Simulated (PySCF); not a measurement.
## Fr(65+) (francium, charge +65) across methods

[Ar] 3d4, high-spin 5D determinant. Computed with PySCF 2.14 in an uncontracted even-tempered set (17 s from 20 bohr⁻², ratio 2.5; 13 p from 26 bohr⁻², ratio 2.5; 7 d from 26 bohr⁻², ratio 2.5; 4 f from 92 bohr⁻², ratio 2.7; 3 g from 140 bohr⁻², ratio 2.7), with the spin-free X2C one-electron Hamiltonian (Gaussian nucleus). The B2PLYP total includes its PT2 part (frozen core); its orbital energies are those of the SCF part.

| method | E (hartree) | mean ε 3p α (eV) | mean ε 3p β (eV) | mean ε 3d α (eV) | Σ⟨r²⟩ (bohr²) | ⟨S²⟩ |
| --- | --- | --- | --- | --- | --- | --- |
| PW91 | -19835.13 | -8031.7 | -8003.3 | -7345.3 | 0.3392 | 6.000 |
| r2SCAN | -19833.69 | -8045.5 | -8009.4 | -7352.9 | 0.3392 | 6.000 |
| B2PLYP | -19833.33 | -8089.0 | -8041.4 | -7392.6 | 0.3392 | 6.000 |
| PBE | -19833.81 | -8031.0 | -8002.5 | -7344.6 | 0.3392 | 6.000 |
| UHF | -19830.75909 | -8139.6 | -8075.1 | -7434.2 | 0.3392 | 6.000 |
| LDA | -19818.96 | -8028.2 | -7999.8 | -7342.9 | 0.3394 | 6.000 |
| PBE0 | -19833.32 | -8058.7 | -8021.3 | -7367.4 | 0.3392 | 6.000 |

Spin-orbit coupling is strong in this species (close to jj coupling), so the high-spin LS determinant is a model state, not a physical level.
